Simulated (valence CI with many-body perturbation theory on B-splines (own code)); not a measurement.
**E1 line list for Ds²⁹⁺**

Computed by configuration interaction combined with many-body perturbation theory (CI+MBPT): three valence electrons over a frozen Dirac-Fock core [Xe] 4f14 5d10, radial functions for each j: 8 s, 8 p, 9 d, 9 f, 6 g, 3 h, 2 i, with the one-electron correlation potential Σ1 (screened to all orders), the two-electron term Σ2, the three-electron term Σ3, Breit, model QED; selected single and double excitations, second order for the rest, scaled by the run's own slope (own B-spline code, finite nucleus).

No measured spectrum was set against this ion. As an estimate, large intervals hold to a few tenths of a per cent, small ones and those within an open d or f shell to about a per cent. Core correlation moves these levels by up to 11000 cm⁻¹, and in measured spectra 5 to 20 % of such shifts remained as error; rates that hang on mixing are uncertain with them. The start configuration was taken from a lighter ion of the sequence.

Lines 101 to 150 of 194 in falling wavelength, among levels below 28.130 eV, chosen from the strongest by gf and those to the six lowest levels. Wavelengths and rates use the calculated energies. Electric multipoles are in the length gauge, E1 and E2 with the static RPA response of the core. Weak lines are less certain than strong ones. Lines between different terms over intervals too small for the method are left out, as are lines whose strength nearly cancels. The highest levels of a list are the least certain.

Levels are named by their leading jj configuration (3d3/2^4 stands for four electrons in 3d with j = 3/2), which in mixed levels can hold well under half, so a name can repeat and another be missing. Letters in brackets count levels of one name in rising energy.

| λ vac (nm) | Upper | Lower | A (s⁻¹) | S (a.u.) |
| --- | --- | --- | --- | --- |
| 140.3 | (5f5/2 5f7/2 6s) J=5/2 [a] | (5f5/2^2 5f7/2) J=7/2 [a] | 4.93e+04 | 4.04e-04 |
| 140.2 | (5f5/2^2 6s) J=5/2 | (5f5/2^3) J=3/2 | 9.69e+04 | 7.90e-04 |
| 139.3 | (5f7/2^2 6s) J=9/2 | (5f5/2 5f7/2^2) J=7/2 [a] | 1.89e+03 | 2.52e-05 |
| 138.0 | (5f5/2 5f7/2 6s) J=11/2 [b] | (5f5/2^2 5f7/2) J=11/2 [b] | 6.62e+04 | 1.03e-03 |
| 137.8 | (5f5/2 5f7/2^2) J=5/2 [b] | (5f5/2^2 6s) J=3/2 | 1.84e+04 | 1.43e-04 |
| 137.4 | (5f5/2 5f7/2^2) J=3/2 [b] | (5f5/2^2 6s) J=3/2 | 1.12e+04 | 5.74e-05 |
| 137.3 | (5f5/2 5f7/2^2) J=11/2 [b] | (5f5/2^2 6s) J=9/2 | 2.83e+03 | 4.34e-05 |
| 136.7 | (5f5/2 5f7/2 6s) J=5/2 [a] | (5f5/2^2 5f7/2) J=3/2 [a] | 9.01e+03 | 6.83e-05 |
| 136.6 | (5f5/2 5f7/2 6s) J=7/2 [a] | (5f5/2^2 5f7/2) J=9/2 [a] | 6.54e+03 | 6.58e-05 |
| 135.9 | (5f5/2 5f7/2 6s) J=5/2 [a] | (5f5/2^2 5f7/2) J=5/2 [a] | 7.05e+03 | 5.23e-05 |
| 135.6 | (5f5/2^2 6s) J=7/2 | (5f5/2^3) J=9/2 | 4.06e+03 | 4.00e-05 |
| 135.5 | (5f5/2 5f7/2 6s) J=13/2 | (5f5/2^2 5f7/2) J=15/2 | 5.61e+03 | 9.65e-05 |
| 134.2 | (5f7/2^2 6s) J=9/2 | (5f5/2 5f7/2^2) J=9/2 [a] | 2.71e+04 | 3.24e-04 |
| 133.6 | (5f5/2 5f7/2^2) J=5/2 [a] | (5f5/2^2 6s) J=7/2 | 1.17e+02 | 8.24e-07 |
| 133.3 | (5f5/2 5f7/2 6s) J=7/2 [b] | (5f5/2^2 5f7/2) J=7/2 [a] | 7.34e+03 | 6.87e-05 |
| 132.3 | (5f7/2^3) J=11/2 | (5f5/2 5f7/2 6s) J=11/2 [a] | 2.65e+03 | 3.63e-05 |
| 130.9 | (5f5/2 5f7/2^2) J=9/2 [b] | (5f5/2^2 6s) J=7/2 | 1.90e+03 | 2.10e-05 |
| 130.4 | (5f7/2^3) J=5/2 | (5f5/2 5f7/2 6s) J=7/2 [a] | 5.02e+03 | 3.30e-05 |
| 129.3 | (5f5/2 5f7/2 6s) J=7/2 [b] | (5f5/2^2 5f7/2) J=5/2 [a] | 1.28e+04 | 1.09e-04 |
| 124.6 | (5f7/2^2 6s) J=11/2 | (5f5/2 5f7/2^2) J=11/2 [a] | 3.74e+04 | 4.29e-04 |
| 123.4 | (5f5/2 5f7/2 6s) J=9/2 [b] | (5f5/2^2 5f7/2) J=9/2 [a] | 2.35e+04 | 2.18e-04 |
| 122.5 | (5f5/2 5f7/2 6s) J=3/2 [b] | (5f5/2^2 5f7/2) J=3/2 [b] | 2.56e+04 | 9.29e-05 |
| 121.9 | (5f5/2 5f7/2 6s) J=3/2 [b] | (5f5/2^2 5f7/2) J=5/2 [b] | 4.93e+04 | 1.76e-04 |
| 121.6 | (5f5/2 5f7/2 6s) J=11/2 [a] | (5f5/2^2 5f7/2) J=11/2 [a] | 6.91e+03 | 7.36e-05 |
| 120.6 | (5f5/2^2 6s) J=9/2 | (5f5/2^3) J=9/2 | 1.64e+04 | 1.42e-04 |
| 117.4 | (5f5/2 5f7/2 6s) J=9/2 [a] | (5f5/2^2 5f7/2) J=11/2 [a] | 1.19e+04 | 9.46e-05 |
| 117.2 | (5f7/2^2 6s) J=7/2 | (5f5/2 5f7/2^2) J=9/2 [a] | 5.84e+04 | 3.71e-04 |
| 116.5 | (5f5/2 5f7/2 6s) J=7/2 [b] | (5f5/2^2 5f7/2) J=9/2 [a] | 5.64e+04 | 3.52e-04 |
| 114.9 | (5f5/2 5f7/2 6s) J=13/2 | (5f5/2^2 5f7/2) J=13/2 | 1.54e+04 | 1.62e-04 |
| 114.5 | (5f7/2^2 6s) J=13/2 | (5f5/2 5f7/2^2) J=13/2 [a] | 2.23e+04 | 2.31e-04 |
| 112.9 | (5f5/2 5f7/2^2) J=5/2 [b] | (5f5/2^2 6s) J=7/2 | 9.83e+03 | 4.19e-05 |
| 111.8 | (5f5/2 5f7/2 6s) J=5/2 [b] | (5f5/2^2 5f7/2) J=7/2 [a] | 3.02e+04 | 1.25e-04 |
| 111.2 | (5f5/2 6s^2) J=5/2 | (5f5/2^2 6s) J=3/2 | 6.24e+03 | 2.54e-05 |
| 109.8 | (5f5/2 5f7/2 6s) J=1/2 | (5f5/2^2 5f7/2) J=3/2 [b] | 2.35e+05 | 3.07e-04 |
| 109.6 | (5f5/2 5f7/2 6s) J=1/2 | (5f5/2^2 5f7/2) J=1/2 | 5.89e+04 | 7.65e-05 |
| 109.5 | (5f5/2 5f7/2 6s) J=5/2 [b] | (5f5/2^2 5f7/2) J=3/2 [a] | 1.11e+05 | 4.33e-04 |
| 105.4 | (5f5/2 5f7/2^2) J=7/2 [c] | (5f5/2^2 6s) J=5/2 | 4.71e+03 | 2.18e-05 |
| 104.8 | (5f5/2 5f7/2 6s) J=11/2 [b] | (5f5/2^2 5f7/2) J=13/2 | 4.11e+04 | 2.80e-04 |
| 104.7 | (5f5/2 5f7/2 6s) J=9/2 [b] | (5f5/2^2 5f7/2) J=11/2 [a] | 8.52e+02 | 4.83e-06 |
| 103.9 | (5f5/2 5f7/2^2) J=7/2 [b] | (5f5/2^2 6s) J=9/2 | 4.92e+03 | 2.18e-05 |
| 102.1 | (5f7/2^2 6s) J=11/2 | (5f5/2 5f7/2^2) J=13/2 [a] | 8.15e+04 | 5.13e-04 |
| 100.2 | (5f5/2 5f7/2 6s) J=7/2 [a] | (5f5/2^3) J=5/2 | 6.18e+00 | 2.46e-08 |
| 100.0 | (5f7/2^2 6s) J=9/2 | (5f5/2^2 5f7/2) J=9/2 [b] | 7.30e+03 | 3.61e-05 |
| 97.43 | (5f5/2 5f7/2 6s) J=3/2 [b] | (5f5/2^2 5f7/2) J=3/2 [a] | 2.34e+05 | 4.26e-04 |
| 96.98 | (5f5/2 5f7/2 6s) J=3/2 [b] | (5f5/2^2 5f7/2) J=5/2 [a] | 8.19e+03 | 1.47e-05 |
| 96.10 | (5f5/2 5f7/2 6s) J=11/2 [b] | (5f5/2^2 5f7/2) J=9/2 [a] | 3.64e+03 | 1.91e-05 |
| 94.81 | (5f5/2 5f7/2^2) J=7/2 [b] | (5f5/2^2 6s) J=7/2 | 8.40e+02 | 2.83e-06 |
| 94.38 | (5f5/2 6s^2) J=5/2 | (5f5/2^2 6s) J=7/2 | 1.50e+03 | 3.73e-06 |
| 92.86 | (5f7/2^2 6s) J=13/2 | (5f5/2^2 5f7/2) J=11/2 [b] | 5.07e+04 | 2.81e-04 |
| 92.09 | (5f5/2 5f7/2^2) J=7/2 [c] | (5f5/2^2 6s) J=9/2 | 2.07e+05 | 6.38e-04 |

Time and hardware: the calculation behind this took 3.1 min of wall time on one thread of Intel Xeon at 2.3 GHz. The host was shared with other jobs, which can slow a run.
